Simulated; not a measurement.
Reactions of C$_{2}$H$_{5}$BrSi, SMILES `C=C[SiH2]Br`.

Program: an electronic-structure code. Geometries: PBE0-D4/def2-TZVP. ΔE: electronic, gas phase. CCSD(T)/CBS adds triple-zeta CCSD(T) − MP2 to the extrapolated MP2 energy (def2 sets, frozen cores). This one scheme is used for every species. DFT in def2-TZVPP. B3LYP here is the variant with VWN-RPA as its local correlation; programs differ in this. def2 core potentials past Kr. For Br, Ge, Te outer-core shells are correlated without core-valence functions, which leaves a few kJ/mol of doubt a bond. Scalar relativity is left out up to krypton. Each species was taken in one conformer, which may not be the lowest. Close contacts that the SMILES don't draw, and that count in the energies: Br···Al 2.67 Å in `[CH3][AlH][SiH2]Br`.

```json
{"reaction": "`C=C[SiH2]Br` + `[Cl][GeH3]` → `[Cl][GeH2][SiH2]Br` + `C=C`", "PBE0-D4 (kJ/mol)": "-13", "B3LYP-D4 (kJ/mol)": "-11", "CCSD(T)/CBS(def2) (kJ/mol)": "-8"}
{"reaction": "`C=C[SiH2]Br` + `FB(Cl)OC(F)(F)F` → `C=C[SiH](F)Br` + `FC(F)(F)OBCl`", "PBE0-D4 (kJ/mol)": "-9", "B3LYP-D4 (kJ/mol)": "-13", "CCSD(T)/CBS(def2) (kJ/mol)": "-18"}
{"reaction": "`C=C[SiH2]Br` + `[SH][GeH3]` → `C=C[SiH2][S][GeH3]` + HBr", "PBE0-D4 (kJ/mol)": "25", "B3LYP-D4 (kJ/mol)": "27", "CCSD(T)/CBS(def2) (kJ/mol)": "27"}
{"reaction": "`C=C[SiH2]Br` + `C[SiH2][TeH]` → `C=C[Te][SiH2]C` + `[SiH3]Br`", "PBE0-D4 (kJ/mol)": "41", "B3LYP-D4 (kJ/mol)": "39", "CCSD(T)/CBS(def2) (kJ/mol)": "37"}
{"reaction": "`C=C[SiH2]Br` + `BOC[SiH](F)F` → `BOC[SiH2]Br` + `C=C[SiH](F)F`", "PBE0-D4 (kJ/mol)": "-5", "B3LYP-D4 (kJ/mol)": "-5", "CCSD(T)/CBS(def2) (kJ/mol)": "-6"}
{"reaction": "`C=C[SiH2]Br` + `[OH][Al]([OH])[Br]` → `Br[SiH2]Br` + `C=[CH][Al]([OH])[OH]`", "PBE0-D4 (kJ/mol)": "67", "B3LYP-D4 (kJ/mol)": "66", "CCSD(T)/CBS(def2) (kJ/mol)": "67"}
{"reaction": "`C=C[SiH2]Br` + `C1=CN1` → `Br[SiH2]C1=CN1` + `C=C`", "PBE0-D4 (kJ/mol)": "-28", "B3LYP-D4 (kJ/mol)": "-31", "CCSD(T)/CBS(def2) (kJ/mol)": "-28"}
{"reaction": "`C=C[SiH2]Br` + `O[SiH](O)O` → `C=C[Si](O)(O)O` + `[SiH3]Br`", "PBE0-D4 (kJ/mol)": "-2", "B3LYP-D4 (kJ/mol)": "-2", "CCSD(T)/CBS(def2) (kJ/mol)": "0"}
{"reaction": "`C=C[SiH2]Br` + `O[SiH2]F` → `C=C[SiH2]O[SiH2]F` + HBr", "PBE0-D4 (kJ/mol)": "-5", "B3LYP-D4 (kJ/mol)": "-17", "CCSD(T)/CBS(def2) (kJ/mol)": "-11"}
{"reaction": "`C=C[SiH2]Br` + `[CH3][AlH2]` → `[CH3][AlH][SiH2]Br` + `C=C`", "PBE0-D4 (kJ/mol)": "-19", "B3LYP-D4 (kJ/mol)": "-6", "CCSD(T)/CBS(def2) (kJ/mol)": "-7"}
```

Largest T1 diagnostic: 0.013, for `BOC[SiH](F)F`.

Wall times of runs on species here (2 to 13 atoms): PBE0-D4/def2-TZVPP single point (27 runs), 0.5 to 7.5 s each on 2 to 4 threads, plus one NVIDIA H100 GPU for 3 of the runs; B3LYP-D4/def2-TZVPP single point (27 runs), 0.55 to 11 s each on 2 to 4 threads, plus one NVIDIA H100 GPU for 3 of the runs; PBE0-D4/def2-TZVP relaxation (27 runs), 2.5 to 66 s each on 2 to 4 threads, plus one NVIDIA H100 GPU for 6 of the runs; PBE0-D4/def2-TZVP vibrational analysis (22 runs), 3.5 s to 3.7 min each on 2 to 4 threads, plus one NVIDIA H100 GPU for 5 of the runs. They ran on various AMD EPYC, Arm Neoverse and Intel Xeon processors (where recorded). Some hosts and some GPUs were shared, so the times are rough. The program was a development build.
